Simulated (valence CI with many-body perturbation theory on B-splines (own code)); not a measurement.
**Questions on Hs⁴⁵⁺**

Method: configuration interaction combined with many-body perturbation theory (CI+MBPT): three valence electrons over a frozen Dirac-Fock core [Kr] 4d10 4f14, radial functions for each j: 11 s, 11 p, 10 d, 8 f, 5 g, 2 h, with the one-electron correlation potential Σ1, the two-electron term Σ2, the three-electron term Σ3, Breit, model QED; selected CI, second order for the rest, scaled by the run's own slope (own B-spline code, finite nucleus).

No measured spectrum was set against this ion. As an estimate, large intervals hold to a few tenths of a per cent, small ones and those within an open d or f shell to about a per cent. The list stops below the first excitations out of the core. The start configuration was taken from a lighter ion of the sequence.

Levels are named by their leading jj configuration (3d3/2^4 stands for four electrons in 3d with j = 3/2), which in mixed levels can hold well under half, so a name can repeat and another be missing.

Rates and lifetimes use the calculated energies. Strong lines usually hold to 10 to 20 %, long lifetimes can be off by a factor of two.

(1) What is the ground level?

(2) How well does LS coupling describe the low levels?

(3) Among levels below 2804500 cm⁻¹, which E1 lines absorb most strongly from the ground level?

(4) Where does the other parity begin?

(5) What is the ionisation energy?

(6) Name the longest-lived excited levels whose lifetime is computed, and their main decay.

## Answers

(1) (5s^2 5p1/2) J=1/2, composition 100 % 5s2.5p 2P°, g = 0.659.

(2) Among the lowest 7 levels the leading LS term, summed over configurations, holds 76 % on average. For single configurations the figures are 75 % in LS and 99 % in jj coupling. Terms mix most in the J = 1/2 level at 836670 cm⁻¹, where the leading one holds 49 %.

(3) to (5s 5p1/2 5p3/2) J=3/2 at 3.850 nm, f = 0.907; to (5s 5p1/2 5p3/2) J=1/2 at 3.842 nm, f = 0.675; to (5s 5p1/2^2) J=1/2 at 11.95 nm, f = 0.126.

(4) At (5s 5p1/2^2) J=1/2, 836670 cm⁻¹.

(5) 2017.3 eV.

(6) (5s^2 5p3/2) J=3/2 at 1724800 cm⁻¹ lives 5.72 ns, mostly by E1 to (5s 5p1/2^2) J=1/2.

Run time: the calculation behind this took 99 s of wall time on one thread of Arm Neoverse V1. The host was shared with other jobs.
